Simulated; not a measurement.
Consider the ligand exchange at the Al–Br bond: `[AlH2][Br]` + `NC(O)=S` → `NC(=S)[O][AlH2]` + HBr.

Calculated with an electronic-structure code (gas phase, PBE0-D4/def2-TZVP geometries, no zero-point term in ΔE). CBS: MP2 limit from def2 TZ/QZ plus the TZ coupled-cluster correction, frozen cores. Functionals use def2-TZVPP. For Br outer-core shells are correlated without core-valence functions, which leaves a few kJ/mol of doubt a bond. Scalar relativity is left out up to krypton. One conformer a species, not always the lowest.

| level | ΔE (kJ/mol) | difference from CCSD(T)/CBS |
| --- | --- | --- |
| PBE-D4 | 62.0 | 2.0 |
| r2SCAN-D4 | 62.7 | 2.7 |
| PBE0-D4 | 66.4 | 6.4 |
| ωB97X-V | 61.9 | 1.9 |
| HF/def2-TZVPP | 68.0 | 8.0 |
| CCSD/def2-TZVPP | 58.1 | -1.9 |
| CCSD(T)/def2-TZVPP | 57.0 | -3.0 |
| HF/def2-QZVPP | 65.2 | 5.2 |
| MP2/def2-QZVPP | 60.9 | 0.9 |
| HF/CBS(def2) | 64.8 | 4.8 |
| CCSD(T)/CBS | 60.0 | 0 |

Largest T1 diagnostic among the species: 0.017.

The D4 term adds −5.2 kJ/mol with B3LYP and −3.0 kJ/mol with PBE0; it sums over pairs of atoms, weighted by their polarisabilities, and B3LYP, whose exchange is more repulsive, gets the larger term. From PBE to PBE0 (25 % exact exchange), in def2-TZVPP and without D4, ΔE moves by +4.2 kJ/mol. In def2-TZVPP, CCSD(T) changes the Hartree–Fock value by −11.0 kJ/mol (the triples alone add −1.1 kJ/mol) and MP2 changes it by −7.8 kJ/mol.

B3LYP here is the variant with VWN-RPA as its local correlation; programs differ in this.

CCSD(T)/CBS has its own doubt, a few kJ/mol and more with outer-core shells, so smaller differences from it don't rank the levels.

Wall-clock times of runs on species here (2 to 9 atoms): PBE-D4/def2-TZVPP single point (4 runs), 0.55 to 2.3 s each on 2 to 4 threads; wB97X-V/def2-TZVPP single point (4 runs), 1.1 to 8 s each on 2 to 4 threads; MP2/def2-QZVPP single point (2 runs), 12 to 14 s each on 2 to 4 threads; PBE0-D4/def2-TZVP vibrational analysis (3 runs), 3.5 to 78 s each on 2 threads. They ran on various AMD EPYC and Arm Neoverse processors. The hosts were shared with other jobs. The program was a development build.
